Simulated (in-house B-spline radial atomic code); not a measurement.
RPA and G0W0 on PBE0: the berkelium ion Bk⁴⁺

Configuration [Rn] 5f7, highest spin, mean-field start PBE0. Computed with an all-electron radial atomic-structure program (B-spline basis): all electrons, scalar-relativistic (spin-free one-electron X2C), finite nucleus, each spin shell either full or empty, empty states to l = 9 with an (l + 1/2)⁻⁴ tail; G0W0 by contour deformation at full frequency.

Without the two-electron picture change, the correlation of inner shells comes somewhat too large for so heavy an element.

Command:
```bash
python run_gw.py task.json out
```
Settings (radii: box in bohr, nucleus in fm):
```
Z                        97
electrons                93
configuration            [Rn] 5f7
hamiltonian              x2c
method                   pbe0
lmax                     9
rms_radius               5.81532
spin_polarised           True
box_radius               11.96
intervals                67
```

Cost of the run: 17 s on 1 thread of Arm Neoverse N1, with other jobs on the host.

Energies (hartree):

```json
{"term": "mean-field total", "value": "-32085.12989"}
{"term": "Hartree-Fock functional on these orbitals", "value": "-32076.46385"}
{"term": "direct second order", "value": "-9.7576"}
{"term": "second-order exchange", "value": "2.4124"}
{"term": "SOSEX correction", "value": "2.2774"}
```

Q: What is the RPA correlation energy, and what remains with SOSEX?

A: RPA gives -8.6353 hartree (-2.53 eV per electron); RPA + SOSEX gives -6.3579, and the second-order doubles -7.3452 hartree (no singles). SOSEX takes back 26 % of the RPA value.

Quasi-particle levels (eV):

```tsv
level	occupied	mean field	Σx - vxc	Σc	QP weight	G0W0
5f up	yes	-51.65	-6.44	?	?	?
6p down	yes	-64.71	-3.96	-1.26	0.950	-69.93
5f down	no	-41.44	11.09	-6.31	0.935	-36.66
```

G0W0 = mean field + (Σx - vxc) + Σc, with Σc (partial-wave tail included) taken at the quasi-particle energy. Only the outer levels were computed. Levels of low weight are left out.

Q: Where does G0W0 put 5f up?

A: At -57.50 eV, with Σc = 0.59 eV and a quasi-particle weight of 0.935. The tabulated removal energy is 56 ± 1.9 eV (NIST, tabulated theory); the calculation leaves out spin-orbit coupling, Breit and QED terms, and what these don't explain is the method's own error.
